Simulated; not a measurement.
**F3H5NSi2+: structure from calculated spectroscopic constants**

These gas-phase data were calculated for one isomer of F3H5NSi2+ at B3LYP-D3(BJ)/def2-SVP (harmonic, unscaled wavenumbers; equilibrium rotational constants with average atomic masses):

- rotational constants: 3.117, 1.462, 1.372 GHz
- all wavenumbers above 1500 cm⁻¹: 3483, 3465, 3382, 2314, 2287, 1618, 1603

Candidates:

(1) `F[Si](F)(F)[NH2+][SiH3]`, a singlet
(2) `[NH3+][SiH2][Si](F)(F)F`, a singlet
(3) `F[SiH2][NH2+][SiH](F)F`, a singlet

Task: Which candidate do the data belong to?

Result: Candidate (2). 3 modes lie between 3250 and 3800 cm⁻¹, one for each N–H bond, while (1) has 2, (3) has 2.

The same quantities for all candidates:

```tsv
	rotational constants (GHz)	wavenumbers above 1500 cm⁻¹	E above the lowest, B3LYP-D3(BJ)/def2-SVP (kcal/mol)
(1)	3.566, 1.335, 1.333	3443, 3390, 2339, 2333, 2296, 1562	0.0
(2)	3.117, 1.462, 1.372	3483, 3465, 3382, 2314, 2287, 1618, 1603	6.2
(3)	4.37, 1.342, 1.189	3442, 3386, 2414, 2376, 2335, 1562	0.3
```

Harmonic stretches to hydrogen usually lie a few per cent above observed fundamentals. Each candidate is one conformer. Programs: an electronic-structure code.

Run times: 6 timed runs behind this (inputs of 11 atoms) took 31 s to 2.5 min of wall time each (median 1.9 min), on 2 threads of Arm Neoverse V1. Launch command: `dft run input.yaml --threads 2 --pin off --max-ram 4350MiB --events-out events.jsonl --progress --plain --runs-dir runs`. The hosts were shared with other jobs. The program was a development build.
